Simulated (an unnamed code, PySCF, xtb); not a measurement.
Protons, H atoms and electrons added to or taken from C=Cc1ccccc1. Isolated molecules, 0 K electronic values unless said otherwise. One relaxed conformer stands for each flexible species; it need not be the lowest. Strings in code marks are SMILES.

Quantity: gas-phase deprotonation enthalpy at 298 K, in kcal/mol. The restricted reference of `C=Cc1ccccc1`, `[H]/[C-]=C\c1ccccc1`, `C=Cc1[c-]cccc1` and `C=Cc1c[c-]ccc1` is unstable towards unrestricted orbitals. Thermal and zero-point terms are GFN2-xTB rigid-rotor harmonic values (xtb).

Level 1: frozen-core CCSD(T)/aug-cc-pVDZ // B3LYP-D3(BJ)/def2-SVPD (unnamed code)
Level 2: PBE-D3(BJ)/def2-TZVPD // B3LYP-D3(BJ)/def2-SVPD (PySCF)
Level 3: TPSSh-D3(BJ)/def2-TZVPD // B3LYP-D3(BJ)/def2-SVPD (PySCF)
Level 4: HF/aug-cc-pVDZ // B3LYP-D3(BJ)/def2-SVPD (unnamed code)

```json
[
 {"species": "proton removed from C5: `C=Cc1c[c-]ccc1` (not the most acidic site; C–C–C–C torsion 180°)", "level 1": "393.9", "level 2": "394.3", "level 3": "399.9", "level 4": "402.0"},
 {"species": "proton removed from C1: `[H]/[C-]=C\\c1ccccc1` (not the most acidic site; C–C–C–C torsion 0°)", "level 1": "394.8", "level 2": "394.2", "level 3": "399.8", "level 4": "402.1"},
 {"species": "proton removed from C4: `c1[c-]c(C=C)ccc1` (not the most acidic site; C–C–C–C torsion 180°)", "level 1": "392.4", "level 2": "393.1", "level 3": "398.6", "level 4": "400.0"}
]
```
